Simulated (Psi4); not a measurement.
Cl2In, charge +1, singlet, geometry from GFN2-xTB (such geometries of metal compounds can be far from the true shape) (core potentials on In).

Psi4 was given this input:
```
memory 2 GB

molecule {
1 1
  In    0.00000000    0.00000000    0.00000000
  Cl    0.00000000    0.00000000    2.29969147
  Cl   -0.00000000   -0.00000000   -2.29969147
}

set basis def2-svp

energy('b97m-v')
print_variables()
```

Q: Give the nuclear repulsion energy at the level Psi4 with B97M-V/def2-SVP.

A: 197.5476 Eh

Q: Predict the number of basis functions from B97M-V/def2-SVP.

A: 62
